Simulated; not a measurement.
Consider the redistribution: `C[Se][SiH3]` + `CB(C)C[SiH3]` → `[SiH3]C[Se][SiH3]` + `CB(C)C`.

Calculated with an electronic-structure code (gas phase, PBE0-D4/def2-TZVP geometries, no zero-point term in ΔE). CCSD(T)/CBS adds triple-zeta CCSD(T) − MP2 to the extrapolated MP2 energy (def2 sets, frozen cores). DFT in def2-TZVPP. B3LYP here is the variant with VWN-RPA as its local correlation; programs differ in this. For Se outer-core shells are correlated without core-valence functions, which leaves a few kJ/mol of doubt a bond. Scalar relativity is left out up to krypton. One conformer a species, not always the lowest.

```csv
species,B3LYP energy (Eh)
`C[Se][SiH3]`,-2732.86502
`CB(C)C[SiH3]`,-435.40150
`[SiH3]C[Se][SiH3]`,-3023.58630
`CB(C)C`,-144.67368
```

Work out ΔE.

ΔE = (-3023.58630) + (-144.67368) − (-2732.86502) − (-435.40150) = 0.00654 Eh = +17.2 kJ/mol. CCSD(T)/CBS gives +16.1 kJ/mol.

Largest T1 diagnostic among the species: 0.010.

Wall times of runs on species here: PBE0-D4/def2-TZVP vibrational analysis (3 runs), 69 s to 4.9 min each. They ran on 2 to 4 threads of Arm Neoverse V1 or Intel Xeon 6975P-C (where recorded). Some shared hosts; development build.
